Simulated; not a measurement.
Reactions of C$_{3}$H$_{10}$OSi, SMILES `CCO[SiH2]C`.

Isolated molecules relaxed with PBE0-D4/def2-TZVP; ΔE leaves out vibrations. CCSD(T)/CBS adds triple-zeta CCSD(T) − MP2 to the extrapolated MP2 energy (def2 sets, frozen cores). This one scheme is used for every species. Functionals use def2-TZVPP. Triplets are unrestricted, without spin–orbit coupling. def2 core potentials past Kr. For Te outer-core shells are correlated without core-valence functions, which leaves a few kJ/mol of doubt a bond. Each species was taken in one conformer, which may not be the lowest.

```json
{"reaction": "`CCO[SiH2]C` → `CCOC` + `[SiH2]`", "CCSD/CBS(def2) (kJ/mol)": "410", "PBE0-D4 (kJ/mol)": "415", "ωB97X-V (kJ/mol)": "416", "CCSD(T)/CBS(def2) (kJ/mol)": "413"}
{"reaction": "`CCO[SiH2]C` → `CO[SiH2]C` + `[CH2]` (triplet)", "CCSD/CBS(def2) (kJ/mol)": "441", "PBE0-D4 (kJ/mol)": "448", "ωB97X-V (kJ/mol)": "462", "CCSD(T)/CBS(def2) (kJ/mol)": "451"}
{"reaction": "`CCO[SiH2]C` + `Cc1cccnc1` → `Cc1ccncc1C` + `CCO[SiH3]`", "CCSD/CBS(def2) (kJ/mol)": "36", "PBE0-D4 (kJ/mol)": "35", "ωB97X-V (kJ/mol)": "34", "CCSD(T)/CBS(def2) (kJ/mol)": "35"}
{"reaction": "`CCO[SiH2]C` + HCl → `CCO[SiH2]Cl` + CH₄", "CCSD/CBS(def2) (kJ/mol)": "-112", "PBE0-D4 (kJ/mol)": "-111", "ωB97X-V (kJ/mol)": "-112", "CCSD(T)/CBS(def2) (kJ/mol)": "-112"}
{"reaction": "`CCO[SiH2]C` + CH₃OH → `CCO[SiH2]OC` + CH₄", "CCSD/CBS(def2) (kJ/mol)": "-114", "PBE0-D4 (kJ/mol)": "-106", "ωB97X-V (kJ/mol)": "-113", "CCSD(T)/CBS(def2) (kJ/mol)": "-114"}
{"reaction": "`CCO[SiH2]C` + `CN[Si](N)(F)F` → `CN[Si](F)(F)NC` + `CCO[SiH3]`", "CCSD/CBS(def2) (kJ/mol)": "90", "PBE0-D4 (kJ/mol)": "88", "ωB97X-V (kJ/mol)": "86", "CCSD(T)/CBS(def2) (kJ/mol)": "91"}
{"reaction": "`CCO[SiH2]C` → `C[SiH2]C(C)O`", "CCSD/CBS(def2) (kJ/mol)": "121", "PBE0-D4 (kJ/mol)": "110", "ωB97X-V (kJ/mol)": "117", "CCSD(T)/CBS(def2) (kJ/mol)": "117"}
{"reaction": "`CCO[SiH2]C` + BH₃ → `B[SiH2]OCC` + CH₄", "CCSD/CBS(def2) (kJ/mol)": "23", "PBE0-D4 (kJ/mol)": "14", "ωB97X-V (kJ/mol)": "20", "CCSD(T)/CBS(def2) (kJ/mol)": "22"}
{"reaction": "`CCO[SiH2]C` + NH₃ → `C[SiH2]OCN` + CH₄", "CCSD/CBS(def2) (kJ/mol)": "27", "PBE0-D4 (kJ/mol)": "22", "ωB97X-V (kJ/mol)": "22", "CCSD(T)/CBS(def2) (kJ/mol)": "27"}
{"reaction": "`CCO[SiH2]C` + H₂Te → `C[SiH2][TeH]` + `CCO`", "CCSD/CBS(def2) (kJ/mol)": "33", "PBE0-D4 (kJ/mol)": "23", "ωB97X-V (kJ/mol)": "37", "CCSD(T)/CBS(def2) (kJ/mol)": "31"}
```

Largest T1 diagnostic: 0.014, for `[SiH2]`.

Wall times of runs on species here (2 to 17 atoms): PBE0-D4/def2-TZVPP single point (23 runs), 0.2 to 16 s each on 2 to 4 threads, plus one NVIDIA H100 GPU for 4 of the runs; wB97X-V/def2-TZVPP single point (23 runs), 0.6 to 15 s each on 2 to 4 threads, plus one NVIDIA H100 GPU for 4 of the runs; CCSD(T)/def2-TZVPP single point (23 runs), 0.25 s to 18 min each on 2 to 4 threads, plus one NVIDIA H100 GPU for 4 of the runs; PBE0-D4/def2-TZVP vibrational analysis (20 runs), 0.9 s to 5.2 min each on 2 to 4 threads, plus one NVIDIA H100 GPU for 2 of the runs. They ran on various AMD EPYC, Arm Neoverse and Intel Xeon processors (where recorded). Some hosts and some GPUs were shared, so the times are rough. The program was a development build.
